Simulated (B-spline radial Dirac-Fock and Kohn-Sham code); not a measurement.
How the levels of curium move as electrons are removed

Model: Dirac-Fock ΔSCF + Breit + QED. Program: a radial B-spline solver. Each ion is free and in its tabulated ground configuration. No correlation.

Reference: Cm⁷⁴⁺, [Ar] 3d4, with K 134323.4 eV, L1 30438.9 eV, L2 29609.5 eV, M1 11632.2 eV. Shifts from it, in eV (a dash: the subshell is empty, belongs to an open shell averaged over j, or its hole state is left out as unreliable):

```
  ion  configuration        K       L1       L2       M1
Cm⁷⁵⁺       [Ar] 3d3   +248.6   +238.7   +242.6   +178.8
Cm⁷⁶⁺       [Ar] 3d2   +499.7   +479.5   +487.6   +358.8
Cm⁷⁷⁺       [Ar] 3d1   +753.3   +722.5   +734.8   +540.1
Cm⁷⁸⁺   [Ne] 3s2 3p6  +1009.4   +967.6   +984.3   +722.6
Cm⁷⁹⁺   [Ne] 3s2 3p5  +1293.3  +1203.2  +1226.6   +887.1
Cm⁸⁰⁺   [Ne] 3s2 3p4        ?        ?        ?        ?
Cm⁸¹⁺   [Ne] 3s2 3p3  +1867.8  +1679.0        –  +1218.9
Cm⁸²⁺   [Ne] 3s2 3p2  +2158.5  +1919.3  +1962.9  +1386.1
Cm⁸³⁺   [Ne] 3s2 3p1  +2451.5  +2161.2  +2212.2  +1554.2
Cm⁸⁴⁺       [Ne] 3s2  +2746.8  +2404.7  +2463.0  +1723.2
```

Q: Give the missing shifts for Cm⁸⁰⁺.

A: K +1579.4, L1 +1440.3, L2 +1470.7, M1 +1052.5 (eV).

Values without a named source are computed, but for edge energies of neutral atoms, which are taken from tables.
